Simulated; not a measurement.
PBE against PBE0 for C2H8F2Si2 (SMILES C[Si@@H](F)[Si@@H](C)F), multiplicity 1. Each level is taken at its own relaxed geometries (where no basis is named, def2-TZVP; DFT functionals carry a dispersion term only where D3 is named).

The structure compared is the lowest at PBE0 among those that both levels reach and that pass the checks made (modes over 15 cm⁻¹, clear bonding, no singlet with degenerate open orbitals and, where defined, T1 under 0.022 for singlets or 0.03 for open shells and <S²> within 0.1 of the pure value). Its geometry at PBE0:

```xyz
14

C      2.5467    -0.1748    -0.1262
Si     0.9277     0.1627     0.7250
F      0.8388     1.7367     1.0675
Si    -0.9508    -0.4266    -0.5715
C     -2.5309     0.3552     0.0213
F     -0.6841     0.0311    -2.0953
H      2.6012     0.3402    -1.0877
H      3.3849     0.1530     0.4933
H      2.6575    -1.2474    -0.3094
H      0.8720    -0.5567     2.0303
H     -1.0880    -1.9115    -0.5951
H     -2.7660     0.0066     1.0309
H     -2.4453     1.4435     0.0502
H     -3.3638     0.0880    -0.6335
```
Charge 0, spin multiplicity 1.

```
quantity                                 PBE   PBE0  PBE − PBE0
-------------------------------------  -----  -----  ----------
mean C–H bond (Å)                      1.100  1.093      +0.007
mean C–Si bond (Å)                     1.872  1.860      +0.012
mean F–Si bond (Å)                     1.634  1.613      +0.020
mean Si–H bond (Å)                     1.502  1.491      +0.010
mean Si–Si bond (Å)                    2.368  2.357      +0.010
highest mode (cm⁻¹)                     3064   3144         -80
harmonic zero-point energy (kcal/mol)  59.24  61.07       -1.84
```

The ab initio and DFT runs are restricted. Only some starts were tried; other isomers or loose complexes may lie lower. Modes are matched by rank, not by symmetry. 

PBE0 is itself an approximate functional, so these are differences between two approximations. Differences are taken before rounding.
Bonds are judged by distance (1.2 times the sum of covalent radii, 1.32 for bridging hydrogen, 1.5 where pieces are held stiffly; atoms across a flat four-ring of two O, N, S or halogen bridges, and doubly bridged s-block atoms, are not joined).
